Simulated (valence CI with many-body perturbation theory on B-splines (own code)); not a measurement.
## Th IX: one-electron terms

Calculated by valence CI with perturbative core correlation (CI+MBPT): four valence electrons over a frozen Dirac-Fock core [Xe] 4f14 5d10, a basis of 8 s, 8 p, 9 d, 9 f, 6 g, 3 h, 2 i functions for each j, with the one-electron correlation potential Σ1 (screened to all orders), the two-electron term Σ2, the three-electron term Σ3, Breit, model QED; selected single and double excitations, second order for the rest, scaled by the run's own slope (own B-spline code, finite nucleus).

No measured spectrum was set against this ion. As an estimate, levels hold to about 250 cm⁻¹ or 0.2 % of their energy and the worst to 1 %, as in measured heavy ions of charge 2 to 7; those with d or f electrons hold less well. Core correlation moves these levels by up to 16000 cm⁻¹, and in measured spectra 5 to 20 % of such shifts remained as error; rates that hang on mixing are uncertain with them.

These are the spectroscopic orbitals of the CI (the correlating ones are not listed), shaped by the core and the other valence electrons. h is the expectation value of the core's Dirac-Fock operator, without the valence repulsion; Σ1 is computed up to l = 3 at one energy for each symmetry, that of its lowest orbital but kept below the first core excitation, so for empty shells it is not the orbital's own correlation shift; Breit and QED include the response of the core.

```csv
Orbital,h (hartree),Σ1 (cm⁻¹),Breit (cm⁻¹),QED (cm⁻¹),⟨r⟩ (bohr)
6s1/2,-6.6517,-19297,947,1072,1.474
7s1/2,-3.7842,-5112,373,398,2.643
8s1/2,-2.4552,-2137,174,187,4.171
6p1/2,-5.904,-17500,1483,80.4,1.588
7p1/2,-3.4363,-4578,545,27.6,2.873
8p1/2,-2.271,-2055,273,13.9,4.464
6p3/2,-5.4684,-14786,616,124,1.728
7p3/2,-3.2466,-4152,241,47.2,3.053
8p3/2,-2.1693,-1913,147,24.5,4.683
6d3/2,-4.3767,-8362,279,-42.8,2.068
7d3/2,-2.7214,-2954,127,-18.8,3.551
8d3/2,-1.8746,-1502,71.5,-10.4,5.335
6d5/2,-4.3052,-7804,121,-17.5,2.110
7d5/2,-2.6873,-2824,57.4,-7.7,3.601
8d5/2,-1.8552,-1449,34.4,-4.3,5.395
5f5/2,-5.2648,-16582,-306,-112,1.326
6f5/2,-3.0823,-4078,-62.4,-35.8,2.843
5f7/2,-5.2367,-15700,-489,-87.9,1.340
6f7/2,-3.0682,-3958,-126,-27.4,2.860
5g7/2,-2.8435,,-26.9,-1.3,2.771
5g9/2,-2.8455,,-29.2,-1.0,2.767
```

Among the shells of the start configuration 6s2 6p2, Σ1 is largest in size for 6s1/2, where it is 1.3 % of h.

Lowest root of each symmetry, sizes in configuration state functions:

```
J  Parity  Roots  Reference  Variational  Second order  Change by selected CI (cm⁻¹)  Change by second order (cm⁻¹)
0    even      5         30        16311        382582                         -5511                             -8
1    even      4         64        31225       1048019                         -5138                            -17
2    even      9         91        39996       2001725                         -5599                            -36
3    even      6         82        39994       1844752                         -7130                            -51
4    even      7         69        39938       2230484                         -7779                            -71
5    even      3         41        38003       1556823                         -7143                            -46
6    even      2         20        27089       1254969                        -12724                            -52
0     odd      5         21        17865        325842                         -8694                            -12
1     odd     10         56        39997       1021715                         -8716                            -20
2     odd     13         69        40000       1443549                         -5544                            -30
3     odd     11         63        39999       1629138                         -7462                            -75
4     odd      8         49        39998       1484468                         -7694                            -66
5     odd      4         33        39679       1288467                         -5432                            -31
6     odd      2         18        30793        871527                         -7358                            -43
```

Time and hardware: the run behind this took 7.9 min (wall time) on one thread of Intel Xeon at 2.3 GHz. The host was shared with other jobs.
